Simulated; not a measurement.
Problem. Neutral neptunium: order these configurations by energy. All-electron calculation, scalar-relativistic Kohn-Sham, BLYP, spin-polarised, spherical densities, finite nucleus; Fermi nuclear charge, rms radius of each element as measured or else 0.836 A^(1/3) + 0.57 fm. Program: a radial shooting solver on a logarithmic mesh with Libxc functionals. Open shells are filled with parallel spins first. [Rn] 5f4 6d1 7s1 7p1; [Rn] 5f4 6d1 7s2; [Rn] 5f4 6d2 7s1; [Rn] 5f4 7s2 7p1; [Rn] 5f5 6d1 7s1; [Rn] 5f5 7s1 7p1; [Rn] 5f5 7s2.

Solution. From the lowest, in eV above it: [Rn] 5f5 7s2 0.000; [Rn] 5f4 6d1 7s2 1.394; [Rn] 5f5 6d1 7s1 1.731; [Rn] 5f5 7s1 7p1 2.427; [Rn] 5f4 6d2 7s1 2.614; [Rn] 5f4 7s2 7p1 3.139; [Rn] 5f4 6d1 7s1 7p1 3.977.

Cost: 7 timed runs behind this took 0.35 to 5.5 s of wall time each (median 0.38 s), on one thread (processor not recorded).
